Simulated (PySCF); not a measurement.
Ligand exchange on a metal centre used in film growth or etching (Zn OH-N(CH3)2). Isolated molecules, 0 K electronic values unless said otherwise. One relaxed conformer stands for each flexible species; it need not be the lowest.

The charge on the central atom (Mulliken) from two functionals at the same geometries (BP86-D3(BJ)/def2-SVP), both in PySCF: PBE-D3(BJ)/def2-TZVP and TPSSh-D3(BJ)/def2-TZVP. 

| species | TPSSh-D3(BJ)/def2-TZVP (e) |
|---|---|
| 0 of 2 OH replaced by N(CH3)2 ([Zn(OH)2]) | 0.60 |
| 1 of 2 OH replaced by N(CH3)2 ([Zn(OH)(N(CH3)2)]) | 0.38 |
| 2 of 2 OH replaced by N(CH3)2 ([Zn(N(CH3)2)2]) | 0.16 |

Task: What does PBE-D3(BJ)/def2-TZVP give for each?

Result: 
- 0 of 2 OH replaced by N(CH3)2 ([Zn(OH)2]): 0.50
- 1 of 2 OH replaced by N(CH3)2 ([Zn(OH)(N(CH3)2)]): 0.28
- 2 of 2 OH replaced by N(CH3)2 ([Zn(N(CH3)2)2]): 0.05
Over these rows, drawn at random from the members with no instability flagged (it was tested for open shells, ions and some series alone), PBE minus TPSSh-D3(BJ): mean -0.10 e, from -0.11 e to -0.10 e.
